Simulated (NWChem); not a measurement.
# CH₅BCl₂O; SMILES of its parts CO.ClBCl

```xyz
10

B      0.0337    -0.1764    -0.4799
H     -0.2051     0.0264    -1.6497
Cl     1.7252     0.2553     0.0087
Cl    -0.5972    -1.7826     0.1257
C     -1.0408     2.1970    -0.1197
O     -0.9140     0.8523     0.3500
H     -1.5135     2.2208    -1.1120
H     -0.0190     2.5887    -0.1806
H     -1.6204     2.7729     0.6126
H     -1.7614     0.4007     0.4935
```
Atoms are numbered in this order, from 1.

Computed with NWChem. Pople sets run with spherical d functions. Structure relaxed at the PBE0/def2-SVP level. Atomic charges in e: unrestrained fits to the electrostatic potential beside Mulliken populations; buried atoms are poorly determined by the fit.

For level Hartree-Fock/6-31G*:

| Quantity | Result |
|---|---|
| ESP B1 | 0.57 |
| Mulliken B1 | 0.40 |
| ESP Cl4 | -0.37 |
| Mulliken Cl4 | -0.31 |
| Mulliken C5 | -0.21 |
| Mulliken O6 | -0.75 |

Task: Estimate the same quantities for level B3LYP/def2-SVP.

Result: The ESP B1 comes out as 0.29 and the Mulliken B1 comes out as 0.12. The ESP Cl4 is -0.26 and the Mulliken Cl4 is -0.19. The Mulliken C5 comes out as 0.16 and the Mulliken O6 is -0.18.
